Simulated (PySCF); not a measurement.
**Unknown compound**

An unknown has the formula C4H9N3Si. Its calculated NMR data are:

1H NMR (400 MHz, computed): δ 6.15 (m, 1H), 6.10 (m, 1H), 2.02 (s, 3H), 0.75 (br s, 4H).

13C{1H} NMR (computed): δ 151.6 (C), 137.8 (CH2), 126.4 (C), 24.2 (CH3).

Computational details: coordinates at the GFN2-xTB level, shielding tensors at PBE0/pcSseg-1 (GIAO), in PySCF 2.14 (single conformer, equivalent nuclei averaged, no relativistic terms, in vacuum).

References, each an isolated molecule treated in the same way: 1H (31.72 ppm), 13C (186.93 ppm) vs TMS.

Q: Propose a structure and justify it.

A: 
The formula gives 3 degrees of unsaturation (no ring in the answer). 4 carbon signals for 4 carbons: no two carbons are equivalent. Carbon types of the structure: 2 × C, 1 × CH2, 1 × CH3, leaving 4 H on heteroatoms. δC 151.6: fully substituted alkene carbon; as expected for a trigonal carbon in a double bond. δC 137.8: terminal =CH2 carbon; as expected for a trigonal carbon in a double bond. δC 126.4: nitrile carbon; C≡N carbons fall here, among the sp2 signals but without a proton. δC 24.2: allylic methyl carbon; aliphatic region, no heteroatom directly attached. δH 6.15, 6.10: hydrogen on a terminal =CH2 carbon; attached to an sp2 carbon and in the plane of the double bond. δH 2.02: hydrogen on an allylic methyl carbon; allylic position. δH 0.75: hydrogen on a nitrogen bonded to Si; exchangeable, gas-phase position.

The compound is SMILES C=C(C)[Si](N)(N)C#N.

This is the structure that produced the data.

Exchangeable OH/NH protons stand at their gas-phase positions; hydrogen bonding in a real sample shifts them, mostly to higher δ. Shifts are as computed. Against solution values, carbons near 30 ppm lie about +3 ppm off and those near 130 ppm about +5 ppm. Of 1211 compounds with measured shifts, 218 miss one by over three times the rms of a fit or turn the order of signals round; such compounds aren't used in these exercises. No couplings were computed; multiplicities are counted from neighbouring protons, with m where these are inequivalent, close in shift, in a saturated or five-membered ring or joined by F or P, and br s for small geminal =CH2 splittings.

The PBE0/pcSseg-1 NMR shielding run behind this (17 atoms in its input) needed 52 s of wall time on one thread (processor not recorded).
